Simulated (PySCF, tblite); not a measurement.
Isomers of C6H8O4. Method: GFN2-xTB as coded in tblite; computed harmonic values from a numerical Hessian at the method's own geometry, unscaled. Against measured fundamentals such values can be off by several per cent, at times by over 20. One conformer each.

Electronic energies: PBE0/pcSseg-1 single points on the GFN2-xTB geometries (PySCF, gas phase).

| SMILES | electronic energy, lowest = 0 (kJ/mol) |
| --- | --- |
| COC(=O)C(=O)OC1CC1 | 157.2 |
| C[C@@H]1OC(=O)[C@@H](C)OC1=O | 38.7 |
| CC[C@@H]1COC(=O)C(=O)O1 | 73.6 |
| C[C@@H]1OC(=O)C(=O)O[C@@H]1C | 57.4 |
| O=C1CCC[C@H](C(=O)O)O1 | 0.0 |
| C=C(C)OC(=O)COC=O | 122.0 |

How do GFN2-xTB zero-point energies change the relative energies?

```csv
SMILES,ZPE (kJ/mol),of it from modes above 1550 cm⁻¹,electronic (kJ/mol),"with ZPE, lowest = 0 (kJ/mol)",lowest mode (cm⁻¹),rings
O=C1CCC[C@H](C(=O)O)O1,362.3,167.4,0.0,0.0,24,1
C[C@@H]1OC(=O)[C@@H](C)OC1=O,357.1,165.9,38.7,33.6,70,1
C[C@@H]1OC(=O)C(=O)O[C@@H]1C,358.5,165.9,57.4,53.6,75,1
CC[C@@H]1COC(=O)C(=O)O1,360.3,164.9,73.6,71.6,48,1
C=C(C)OC(=O)COC=O,348.1,176.4,122.0,107.8,15,0
COC(=O)C(=O)OC1CC1,352.2,167.9,157.2,147.1,6i,1
```

The zero-point energies span 14.2 kJ/mol, from `C=C(C)OC(=O)COC=O` to `O=C1CCC[C@H](C(=O)O)O1`. Slightly imaginary modes are left out of the zero-point energy: `COC(=O)C(=O)OC1CC1` 6.4i cm⁻¹. The order is unchanged.

And how do the electronic energies of GFN2-xTB itself compare?

`O=C1CCC[C@H](C(=O)O)O1` 0.0; `C[C@@H]1OC(=O)[C@@H](C)OC1=O` 19.6; `C[C@@H]1OC(=O)C(=O)O[C@@H]1C` 47.1; `CC[C@@H]1COC(=O)C(=O)O1` 60.5; `C=C(C)OC(=O)COC=O` 116.8; `COC(=O)C(=O)OC1CC1` 132.1 kJ/mol, lowest = 0. Against the energies above, taken from the same isomer `O=C1CCC[C@H](C(=O)O)O1`, the largest difference is 25.1 kJ/mol.

What do entropy and thermal enthalpy add at 298.15 K and 1 bar (rigid rotor, harmonic oscillator, one conformer each)?

```
                      SMILES  point group  symmetry number  S (J/(mol K))  H − H(0) (kJ/mol)  ZPE + H − H(0) − TS (kJ/mol)
C[C@@H]1OC(=O)[C@@H](C)OC1=O           C1                1          405.2              28.38                         264.7
C[C@@H]1OC(=O)C(=O)O[C@@H]1C           C1                1          400.3              27.94                         267.1
     CC[C@@H]1COC(=O)C(=O)O1           C1                1          403.0              27.38                         267.5
```

Not tabulated: `O=C1CCC[C@H](C(=O)O)O1` (lowest mode only 24 cm⁻¹); `C=C(C)OC(=O)COC=O` (lowest mode only 15 cm⁻¹); `COC(=O)C(=O)OC1CC1` (lowest mode only 6i cm⁻¹).

Wall-clock times with 18 atoms in the input, where recorded: PBE0/pcSseg-1 NMR shielding in PySCF (6 runs), 27 to 99 s each. They ran on one thread of AMD EPYC 9R14 or Arm Neoverse V1 (where recorded). Some hosts were shared with other jobs.
